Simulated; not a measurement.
Consider the formal exchange of groups at a Zn–C bond: `O[C](F)(Cl)[ZnH]` + `BC([SiH3])Br` → `B[CH]([SiH3])[ZnH]` + `OC(F)(Cl)Br`.

Isolated molecules relaxed with PBE0-D4/def2-TZVP; ΔE leaves out vibrations. CCSD(T)/CBS is the MP2 limit (def2-TZVPP, def2-QZVPP) plus CCSD(T) − MP2 in def2-TZVPP, frozen cores. DFT in def2-TZVPP. B3LYP here is the variant with VWN-RPA as its local correlation; programs differ in this. For Br outer-core shells are correlated without core-valence functions, which leaves a few kJ/mol of doubt a bond. Scalar relativity is left out up to krypton. One conformer a species, not always the lowest.

```json
{"level": "PBE0-D4", "ΔE (kJ/mol)": "-39.3", "difference from CCSD(T)/CBS": "-2.0"}
{"level": "B3LYP-D4", "ΔE (kJ/mol)": "-28.7", "difference from CCSD(T)/CBS": "8.6"}
{"level": "B2PLYP", "ΔE (kJ/mol)": "-33.4", "difference from CCSD(T)/CBS": "3.9"}
{"level": "PBE", "ΔE (kJ/mol)": "-34.0", "difference from CCSD(T)/CBS": "3.3"}
{"level": "B3LYP", "ΔE (kJ/mol)": "-26.5", "difference from CCSD(T)/CBS": "10.8"}
{"level": "HF/def2-TZVPP", "ΔE (kJ/mol)": "-21.9", "difference from CCSD(T)/CBS": "15.4"}
{"level": "MP2/def2-TZVPP", "ΔE (kJ/mol)": "-48.8", "difference from CCSD(T)/CBS": "-11.5"}
{"level": "SCS-MP2/def2-TZVPP", "ΔE (kJ/mol)": "-42.6", "difference from CCSD(T)/CBS": "-5.3"}
{"level": "CCSD/def2-TZVPP", "ΔE (kJ/mol)": "-37.8", "difference from CCSD(T)/CBS": "-0.5"}
{"level": "CCSD(T)/def2-TZVPP", "ΔE (kJ/mol)": "-40.9", "difference from CCSD(T)/CBS": "-3.6"}
{"level": "HF/def2-QZVPP", "ΔE (kJ/mol)": "-22.3", "difference from CCSD(T)/CBS": "15.0"}
{"level": "MP2/def2-QZVPP", "ΔE (kJ/mol)": "-46.9", "difference from CCSD(T)/CBS": "-9.6"}
{"level": "SCS-MP2/def2-QZVPP", "ΔE (kJ/mol)": "-40.4", "difference from CCSD(T)/CBS": "-3.1"}
{"level": "HF/CBS(def2)", "ΔE (kJ/mol)": "-22.4", "difference from CCSD(T)/CBS": "14.9"}
{"level": "MP2/CBS(def2)", "ΔE (kJ/mol)": "-45.2", "difference from CCSD(T)/CBS": "-7.9"}
{"level": "CCSD/CBS(def2)", "ΔE (kJ/mol)": "-34.2", "difference from CCSD(T)/CBS": "3.1"}
{"level": "CCSD(T)/CBS", "ΔE (kJ/mol)": "-37.3", "difference from CCSD(T)/CBS": "0"}
```

Largest T1 diagnostic among the species: 0.015.

In def2-TZVPP, CCSD(T) changes the Hartree–Fock value by −18.9 kJ/mol (the triples alone add −3.1 kJ/mol) and MP2 changes it by −26.9 kJ/mol. From PBE to PBE0 (25 % exact exchange), in def2-TZVPP and without D4, ΔE moves by −4.2 kJ/mol.

CCSD(T)/CBS has its own doubt, a few kJ/mol and more with outer-core shells, so smaller differences from it don't rank the levels.

Wall times of runs on species here (6 to 11 atoms): PBE0-D4/def2-TZVPP single point (4 runs), 2.5 to 3.4 s each; B3LYP-D4/def2-TZVPP single point (4 runs), 4 to 5.5 s each; MP2/def2-QZVPP single point (2 runs), 15 to 22 s each; PBE0-D4/def2-TZVP relaxation (4 runs), 26 to 45 s each; PBE0-D4/def2-TZVP vibrational analysis (2 runs), 87 s to 1.9 min each; CCSD(T)/def2-TZVPP single point (2 runs), 1.7 to 2.1 min each. They ran on 4 threads of Arm Neoverse V1 or Arm Neoverse V2. The hosts were shared, and the program was a development build.
